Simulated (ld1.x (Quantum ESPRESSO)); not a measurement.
**Building the ultrasoft potential for Ti (PBEsol, scalar-relativistic).**

Ti, ultrasoft, made with ld1.x (Quantum ESPRESSO) 7.5 (PBEsol, scalar-relativistic). Core [Ne] 3s2, reference 3p6 3d2 4s0 4p0 (charge +2). Waves: 4s (bound, empty): rcut 1.80, rcutus 2.10 bohr; 4s channel at 0.05 Ry: rcut 1.80, rcutus 2.10 bohr; 3p (bound): rcut 1.45, rcutus 1.55 bohr; 4p (bound, empty): rcut 1.45, rcutus 1.55 bohr; 3d (bound): rcut 1.15, rcutus 1.50 bohr; 3d channel at -0.45 Ry: rcut 1.15, rcutus 1.50 bohr. Local part: all-electron potential smoothed inside 1.15 bohr (lloc = -1). Core correction: a·sin(br)/r model core inside 0.95 bohr. Augmentation charge: built from norm-conserving waves at rcut, not smoothed further.

All-electron outer shells of the reference configuration (PBEsol, scalar-relativistic, ld1.x):

```json
{"shell": "3s", "level (eV)": "-78.33", "outermost node (bohr)": "0.40", "outermost maximum (bohr)": "0.87"}
{"shell": "3p", "level (eV)": "-54.64", "outermost node (bohr)": "0.37", "outermost maximum (bohr)": "0.90"}
{"shell": "3d", "level (eV)": "-19.62", "outermost node (bohr)": "–", "outermost maximum (bohr)": "0.97"}
{"shell": "4s", "level (eV)": "-16.65", "outermost node (bohr)": "1.23", "outermost maximum (bohr)": "2.58"}
{"shell": "4p", "level (eV)": "-12.19", "outermost node (bohr)": "1.35", "outermost maximum (bohr)": "3.07"}
```

Is the overlap operator S = 1 + Σ q|β⟩⟨β| positive definite (Bessel basis up to 400 Ry)?

No: its lowest eigenvalue is -0.116, in the s channel, so the generalised eigenproblem breaks down once the basis is large enough.

Test run stopped at test 1 of 7 (negative rho).

A Bessel basis up to 400 Ry misses an occupied level by 0.95 Ry, so cutoffs and ghosts were not judged. Its overlap operator is not positive definite in a basis up to 400 Ry (lowest eigenvalue s -0.12), so the file is unfit for use: the generalised eigenproblem breaks down once the basis is large enough, and its test numbers describe a broken file.

Cost: the run behind this needed 0.78 s (wall time) on one thread (processor not recorded).
